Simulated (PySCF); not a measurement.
A species of formula C7H7NO2 has this rotational fingerprint, computed with PBE0-D3(BJ)/def2-SVP geometry optimisation, gas phase in PySCF 2.14.0:

* Rotational constants: A = 3658, B = 841.9, C = 687.4 MHz
* Dipole components: |μa| = 2.05 D, |μb| = 1.46 D, |μc| = 0.00 D
* Inertial defect: -3.21 u·Å²
* κ: -0.90

Problem. Which candidate fits, each taken in the one conformer that was computed?
A. p-nitrotoluene, `Cc1ccc([N+](=O)[O-])cc1`
B. `[CH3:1][O:2][C:3](=[O:4])[c:5]1[cH:6][cH:7][n:8][cH:9][cH:10]1` with C1–O2–C3–O4 0°, O2–C3–C5–C6 -1°
C. 3-nitrotoluene (`Cc1cccc([N+](=O)[O-])c1`)
D. `[CH3:1][C:2](=[O:3])[O:4][c:5]1[cH:6][cH:7][n:8][cH:9][cH:10]1` with C1–C2–O4–C5 177°, C2–O4–C5–C6 1°

Solution. B. It is COC(=O)c1ccncc1, an asymmetric top. The candidates at the same level (rigid rotor, commonest isotopes):

| SMILES | A (MHz) | B (MHz) | C (MHz) | μa (D) | μb (D) | μc (D) | Δ (u·Å²) | point group | rotor |
| --- | --- | --- | --- | --- | --- | --- | --- | --- | --- |
| Cc1cccc([N+](=O)[O-])c1 | 2680 | 987.6 | 725.3 | 4.68 | 0.95 | 0.00 | -3.55 | near Cs | asymmetric top |
| CC(=O)Oc1ccncc1 | 3881 | 814.5 | 676.2 | 2.57 | 2.14 | 0.09 | -3.28 | near Cs | near-prolate asymmetric top |
| Cc1ccc([N+](=O)[O-])cc1 | 3917 | 819.6 | 680.7 | 5.10 | 0.02 | 0.05 | -3.21 | near Cs | near-prolate asymmetric top |
| COC(=O)c1ccncc1 | 3658 | 841.9 | 687.4 | 2.05 | 1.46 | 0.00 | -3.21 | near Cs | asymmetric top |

`Cc1ccc([N+](=O)[O-])cc1` has A 7 % too high; `CC(=O)Oc1ccncc1` has A 6 % too high; `Cc1cccc([N+](=O)[O-])c1` has A 27 % too low. No structure here is proved a minimum.

Cost: 4 timed runs behind this (PBE0-D3(BJ)/def2-SVP geometry optimisation; inputs of 17 atoms) needed 1.7 to 4.2 min of wall time each, on one thread of Arm Neoverse V1 or Intel Xeon Platinum 8488C (where recorded). Some hosts were shared, so the times are rough.
